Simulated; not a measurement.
Input (wB97X/def2-TZVPD):

Input:
```yaml
crystal:
  periodic: [false, false, false]
  atoms:
    - {symbol: C, position_ang: [1.68921057, -0.38959497, -0.52708370]}
    - {symbol: C, position_ang: [0.75462190, 0.15395693, 0.24251572]}
    - {symbol: C, position_ang: [-0.62612724, 0.49238941, -0.22442466]}
    - {symbol: O, position_ang: [-1.62950208, -0.17134035, 0.54492743]}
    - {symbol: H, position_ang: [1.50020664, -0.61143889, -1.57187190]}
    - {symbol: H, position_ang: [2.67602028, -0.62453304, -0.14926218]}
    - {symbol: H, position_ang: [0.95992023, 0.36218275, 1.28875840]}
    - {symbol: H, position_ang: [-0.72965390, 0.26416257, -1.29209074]}
    - {symbol: H, position_ang: [-0.82542426, 1.55786458, -0.09042587]}
    - {symbol: H, position_ang: [-1.45128369, -1.11802335, 0.50942869]}
basis:
  gaussian:
    orbitals: def2-TZVPD
hamiltonian:
  xc: {name: wB97X}
total_charge: -1
magnetization: {spin_polarized: true, initial_magnetization: 1}
```

Output:

```
WARN dft: RAYON_NUM_THREADS=4 ignored (pool sized by the plan → 4); use --threads N
Functional definition: wB97X
integrals: 0.13 GiB planned
1012 factors; their error is unknown
integrals: 0.16 GiB planned
406 factors; integrals over basis functions are off by at most 1.0e-5 eV
mean field: 1.63 GiB planned
mean field evaluation 1: about -5250.6827 eV, gradient 2.5e1 eV
mean field evaluation 2: about -5251.4488 eV, gradient 2.3e1 eV
mean field evaluation 4: about -5253.9176 eV, gradient 1.1e0 eV
mean field evaluation 8: about -5253.9579 eV, gradient 3.6e-1 eV
mean field evaluation 16: about -5254.0365 eV, gradient 7.6e-3 eV
mean field evaluation 32: about -5253.9340 eV, gradient 9.0e-1 eV
integrals: 0.42 GiB planned
a density is far from that of the atoms, so the factors are made again for it
1459 factors; integrals over basis functions are off by at most 9.2e-4 eV
409 factors; integrals over basis functions are off by at most 9.8e-6 eV
mean field: 1.88 GiB planned
mean field -5254.03640898 eV, -193.0822767163 hartree, gradient 9.1e-6 eV, S^2 0.753236; 0 other end points of the search recorded, 0 dependent functions left out
reference -5254.03641332 eV, -193.0822768758 hartree; 17, 16 occupied and 188, 189 virtual orbitals, 1459 factors
Total energy: -5254.03641332 eV, -193.0822768758 hartree
```
